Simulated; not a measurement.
All values below come from frozen-core CCSD(T)/cc-pVTZ // CAM-B3LYP-D3(BJ)/def2-TZVP.

Input:
```yaml
crystal:
  periodic: [false, false, false]
  atoms:
    - { symbol: B, position_ang: [-0.660423, -1.312127, -0.083734] }
    - { symbol: B, position_ang: [-1.147427, 0.187932, 0.203078] }
    - { symbol: O, position_ang: [-0.356772, 1.091263, -0.349846] }
    - { symbol: B, position_ang: [0.503143, -0.048657, 0.031872] }
    - { symbol: H, position_ang: [1.661479, 0.081589, 0.198631] }
basis:
  gaussian: { orbitals: cc-pVTZ }
correlation:
  method: ccsd_t
```

Output:

```
WARN dft: RAYON_NUM_THREADS=2 ignored (pool sized by the plan → 2); use --threads N
Functional definition: HF
798 factors; integrals over basis functions are off by at most 1.5e-3 eV
mean field evaluation 1: about -4062.1610 eV, gradient 3.3e1 eV
mean field evaluation 2: about -4062.1629 eV, gradient 3.3e1 eV
mean field evaluation 4: about -4064.8108 eV, gradient 4.0e0 eV
mean field evaluation 8: about -4064.9260 eV, gradient 2.8e-1 eV
mean field evaluation 16: about -4064.9052 eV, gradient 1.1e0 eV
mean field evaluation 32: about -4061.8572 eV, gradient 5.1e-1 eV
mean field evaluation 64: about -4061.8566 eV, gradient 3.4e-1 eV
mean field -4064.92833026 eV, -149.3833608298 hartree, gradient 9.1e-6 eV, S^2 0.000000; 2 other end points of the search recorded, 0 dependent functions left out; unrestricted orbitals would lower it
determinant -4064.92833026 eV, -149.3833608298 hartree, with singles and doubles -4079.49982517 eV, -149.9188533907 hartree
determinant -4061.86113696 eV, -149.2706435549 hartree, with singles and doubles -4077.01664372 eV, -149.8275981555 hartree
4 core orbitals not correlated
reference -4064.92833026 eV, -149.3833608298 hartree; 8, 8 occupied and 122, 122 virtual orbitals, 798 factors
second order -13.81595499 eV of doubles, -0.00000000 eV of singles
cycle   1  -14.35763841 eV  change    -1.0e0 eV  update   3.0e-2
cycle   2  -14.40452067 eV  change   -4.7e-2 eV  update   9.1e-3
cycle   3  -14.39961295 eV  change    4.9e-3 eV  update   6.1e-3
cycle   4  -14.40488813 eV  change   -5.3e-3 eV  update   4.1e-3
cycle   5  -14.40661898 eV  change   -1.7e-3 eV  update   3.0e-3
cycle   6  -14.40722009 eV  change   -6.0e-4 eV  update   1.6e-3
cycle   7  -14.40726677 eV  change   -4.7e-5 eV  update   8.2e-4
cycle   8  -14.40715889 eV  change    1.1e-4 eV  update   3.7e-4
cycle   9  -14.40678288 eV  change    3.8e-4 eV  update   1.6e-4
cycle  10  -14.40673950 eV  change    4.3e-5 eV  update   7.3e-5
cycle  11  -14.40674161 eV  change   -2.1e-6 eV  update   4.3e-5
cycle  12  -14.40674008 eV  change    1.5e-6 eV  update   2.7e-5
cycle  13  -14.40675092 eV  change   -1.1e-5 eV  update   1.5e-5
perturbative correction -0.85976224 eV, -0.0315956797 hartree
Total energy: -4080.19484343 eV, -149.9443948406 hartree
```

Cost: about 27 core-seconds (a rough figure).
